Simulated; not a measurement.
Reactions of BGaH$_{6}$SSi, SMILES `B[S][GaH][SiH3]`.

Gas-phase electronic energies from the program, PBE0-D4/def2-TZVP geometries. CCSD(T)/CBS adds triple-zeta CCSD(T) − MP2 to the extrapolated MP2 energy (def2 sets, frozen cores). This one scheme is used for every species. DFT in def2-TZVPP. Elements past krypton have def2 core potentials. For Ga, Te outer-core shells are correlated without core-valence functions, which leaves a few kJ/mol of doubt a bond. Scalar relativity is left out up to krypton. Each species was taken in one conformer, which may not be the lowest. Close contacts that the SMILES don't draw, and that count in the energies: H···Al 1.92 Å in `B[S][Al]([F])[F]`.

```tsv
reaction	B2PLYP (eV)	ωB97M-V (eV)	CCSD(T)/CBS(def2) (eV)
`B[S][GaH][SiH3]` + `NCCN` → `BNCCN` + `[SiH3][GaH][SH]`	-0.87	-0.86	-0.82
`B[S][GaH][SiH3]` + `BNCC` → `BN(B)CC` + `[SiH3][GaH][SH]`	-0.17	-0.18	-0.17
`B[S][GaH][SiH3]` + `N#C[SiH3]` → `BC#N` + `[SiH3][S][GaH][SiH3]`	0.14	0.15	0.14
`B[S][GaH][SiH3]` + `BS[SiH3]` → `[SiH3][S][GaH][SiH3]` + `BSB`	0.05	0.07	0.04
`B[S][GaH][SiH3]` + `C=N` → `BN=C` + `[SiH3][GaH][SH]`	-0.46	-0.42	-0.34
`B[S][GaH][SiH3]` + `NC[TeH]` → `BNC[TeH]` + `[SiH3][GaH][SH]`	-0.85	-0.82	-0.80
`B[S][GaH][SiH3]` + silanol → `O[SiH2][GaH][SiH3]` + `BS`	0.88	0.87	0.90
`B[S][GaH][SiH3]` + `BC(=C)Cl` → `[BH2][GaH][SiH3]` + `BSC(=C)Cl`	1.85	1.85	1.83
`B[S][GaH][SiH3]` + `[F][Al]([F])[SH]` → `B[S][Al]([F])[F]` + `[SiH3][GaH][SH]`	-0.09	-0.12	-0.14
`B[S][GaH][SiH3]` + `[OH][Al]([Cl])[Cl]` → `B[O][Al]([Cl])[Cl]` + `[SiH3][GaH][SH]`	-0.61	-0.57	-0.54
```

Largest T1 diagnostic: 0.016, for `BN=C`.

Wall-clock times of runs on species here (5 to 14 atoms): PBE0-D4/def2-TZVPP single point (25 runs), 0.55 to 7 s each on 2 to 4 threads; PBE0-D4/def2-TZVP vibrational analysis (22 runs), 8 s to 2.9 min each on 2 to 4 threads, plus one NVIDIA H100 GPU for one of the runs. They ran on various AMD EPYC, Arm Neoverse and Intel Xeon processors (where recorded). Some hosts and some GPUs were shared, and the program was a development build.
